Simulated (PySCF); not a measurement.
Geometry:
```tsv
atom	x (Å)	y (Å)	z (Å)
Cu1	-0.001	-0.016	0.442
C2	-0.001	-0.031	2.362
N3	0.088	-1.087	3.203
C4	0.049	-0.720	4.530
C5	-0.066	0.634	4.537
N6	-0.094	1.016	3.214
H7	0.170	-2.036	2.864
H8	0.108	-1.433	5.348
H9	-0.130	1.338	5.362
H10	-0.174	1.969	2.885
C11	-0.006	0.009	-1.474
C12	-1.194	-0.111	-2.225
C13	-1.209	-0.090	-3.621
C14	-0.017	0.053	-4.330
C15	1.180	0.174	-3.625
C16	1.176	0.152	-2.229
H17	-2.154	-0.225	-1.708
H18	-2.156	-0.186	-4.160
H19	-0.021	0.070	-5.423
H20	2.124	0.287	-4.168
H21	2.140	0.250	-1.716
```

Geometry: PBE0-D3(BJ)/def2-SVP; GIAO absolute shieldings from PySCF, gas phase, non-relativistic, averaged over equivalent atoms.

At PBE/pcSseg-1 (pcSseg-2 on Cu) (305 basis functions, 13 min wall time on 1 thread of an Intel Xeon, shared host):
```csv
atoms,σ (ppm)
Cu1,629.5
C2,6.0
C11,18.3
C12/C16,37.2
C13/C15,51.3
C14,52.6
C4/C5,63.2
N3/N6,63.0
H7/H10,22.82
H17/H21,23.67
H18/H20,24.24
H19,24.25
H8/H9,24.43
```

Question: What do these become at PBE0/pcSseg-1 (pcSseg-2 on Cu)?

Answer: 
```json
{"atoms": "Cu1", "σ at PBE0/pcSseg-1 (pcSseg-2 on Cu)": "912.9", "change": "+283.4"}
{"atoms": "C2", "σ at PBE0/pcSseg-1 (pcSseg-2 on Cu)": "-0.2", "change": "-6.2"}
{"atoms": "C11", "σ at PBE0/pcSseg-1 (pcSseg-2 on Cu)": "19.6", "change": "+1.3"}
{"atoms": "C12/C16", "σ at PBE0/pcSseg-1 (pcSseg-2 on Cu)": "38.8", "change": "+1.6"}
{"atoms": "C13/C15", "σ at PBE0/pcSseg-1 (pcSseg-2 on Cu)": "53.4", "change": "+2.1"}
{"atoms": "C14", "σ at PBE0/pcSseg-1 (pcSseg-2 on Cu)": "55.1", "change": "+2.5"}
{"atoms": "C4/C5", "σ at PBE0/pcSseg-1 (pcSseg-2 on Cu)": "64.1", "change": "+0.9"}
{"atoms": "N3/N6", "σ at PBE0/pcSseg-1 (pcSseg-2 on Cu)": "63.8", "change": "+0.8"}
{"atoms": "H7/H10", "σ at PBE0/pcSseg-1 (pcSseg-2 on Cu)": "22.62", "change": "-0.20"}
{"atoms": "H17/H21", "σ at PBE0/pcSseg-1 (pcSseg-2 on Cu)": "23.64", "change": "-0.03"}
{"atoms": "H18/H20", "σ at PBE0/pcSseg-1 (pcSseg-2 on Cu)": "24.20", "change": "-0.04"}
{"atoms": "H19", "σ at PBE0/pcSseg-1 (pcSseg-2 on Cu)": "24.22", "change": "-0.03"}
{"atoms": "H8/H9", "σ at PBE0/pcSseg-1 (pcSseg-2 on Cu)": "24.28", "change": "-0.15"}
```

The largest change is at Cu1 (Cu bonded to 2 C). Cost: 305 basis functions, 5.5 min wall time on 1 thread of an Intel Xeon, shared host. The order of the carbon signals is the same at both levels.
